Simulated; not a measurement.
The numbers below are computed, except where a source is named.
Charge is removed step by step from the 7s level of neutral moscovium, starting from [Rn] 5f14 6d10 7s2 7p3. Code: a radial shooting solver on a logarithmic mesh with Libxc functionals. Model: scalar-relativistic Kohn-Sham, PBE, spin-unpolarised, spherical densities, finite nucleus; Fermi nuclear charge, rms radius 6.1 fm (estimated from 0.836 A^(1/3) + 0.57 fm).

removed (e)  E - E(0) (eV)  eigenvalue (eV)  E minus straight line (eV)
0                    0.000          -18.462                       0.000
0.125                2.371          -19.502                      -0.479
0.25                 4.874          -20.567                      -0.826
0.375                7.511          -21.655                      -1.039
0.5                 10.285          -22.762                      -1.114
0.625               13.199          -23.889                      -1.050
0.75                16.254          -25.032                      -0.845
0.875               19.454          -26.191                      -0.495
1                   22.799          -27.366                       0.000

Removing the whole electron costs 22.799 eV by Delta-SCF, against 18.462 eV from minus the eigenvalue at the starting occupation. Slater's transition state (half an electron removed) gives 22.762 eV. Integrating minus the eigenvalue over the occupation (Janak's theorem) gives 22.813 eV. In this scalar-relativistic scheme the density is built from large components alone, so the theorem holds only approximately. The mean slope of the eigenvalue, de/dn, is 8.90 eV per electron.

Cost: 9 timed runs behind this took 0.15 to 0.16 s of wall time each (median 0.15 s), on one thread (processor not recorded).
